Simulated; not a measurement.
Isolated molecules relaxed with PBE0-D4/def2-TZVP; ΔE leaves out vibrations. CCSD(T)/CBS adds triple-zeta CCSD(T) − MP2 to the extrapolated MP2 energy (def2 sets, frozen cores). DFT in def2-TZVPP. B3LYP here is the variant with VWN-RPA as its local correlation; programs differ in this. Elements past krypton have def2 core potentials. For Sn outer-core shells are correlated without core-valence functions, which leaves a few kJ/mol of doubt a bond. Each species was taken in one conformer, which may not be the lowest.

Reaction (cleavage of the Si–Sn bond): `[F][Sn]([F])([F])[SiH3]` + `C#C[SiH2]S` → `C#C[SiH2]S[SiH3]` + `[F][SnH]([F])[F]`

| level | ΔE (kJ/mol) | difference from CCSD(T)/CBS |
| --- | --- | --- |
| PBE-D4 | -8.6 | 7.6 |
| r2SCAN-D4 | -15.8 | 0.4 |
| PBE0-D4 | -14.2 | 2.0 |
| B3LYP-D4 | -10.6 | 5.6 |
| ωB97X-V | -16.8 | -0.6 |
| ωB97M-V | -18.3 | -2.1 |
| B2PLYP | -11.5 | 4.7 |
| PBE | -3.6 | 12.6 |
| r2SCAN | -14.4 | 1.8 |
| PBE0 | -9.8 | 6.4 |
| B3LYP | -2.6 | 13.6 |
| HF/def2-TZVPP | -17.6 | -1.4 |
| MP2/def2-TZVPP | -24.3 | -8.1 |
| SCS-MP2/def2-TZVPP | -22.1 | -5.9 |
| CCSD/def2-TZVPP | -16.9 | -0.7 |
| CCSD(T)/def2-TZVPP | -18.8 | -2.6 |
| HF/def2-QZVPP | -18.0 | -1.8 |
| MP2/def2-QZVPP | -22.9 | -6.7 |
| SCS-MP2/def2-QZVPP | -21.1 | -4.9 |
| HF/CBS(def2) | -18.0 | -1.8 |
| MP2/CBS(def2) | -21.6 | -5.4 |
| CCSD/CBS(def2) | -14.3 | 1.9 |
| CCSD(T)/CBS | -16.2 | 0 |

Largest T1 diagnostic among the species: 0.015.

The D4 term adds −8.1 kJ/mol with B3LYP and −4.4 kJ/mol with PBE0; it sums over pairs of atoms, weighted by their polarisabilities, and B3LYP, whose exchange is more repulsive, gets the larger term. From PBE to PBE0 (25 % exact exchange), in def2-TZVPP and without D4, ΔE moves by −6.2 kJ/mol.

CCSD(T)/CBS has its own doubt, a few kJ/mol and more with outer-core shells, so smaller differences from it don't rank the levels.

Wall times of runs on species here (5 to 11 atoms): PBE-D4/def2-TZVPP single point (4 runs), 1.2 to 3.1 s each; r2SCAN-D4/def2-TZVPP single point (4 runs), 2.4 to 6.5 s each; B97M-V/def2-TZVPP single point (3 runs), 3.7 to 12 s each; wB97M-V/def2-TZVPP single point (4 runs), 4.9 to 13 s each; PBE0-D4/def2-TZVP relaxation (4 runs), 9 to 37 s each; PBE0-D4/def2-TZVP vibrational analysis (3 runs), 41 s to 2 min each. They ran on 2 to 4 threads of various Arm Neoverse and Intel Xeon processors (where recorded). Some hosts were shared, so the times are rough. The program was a development build.
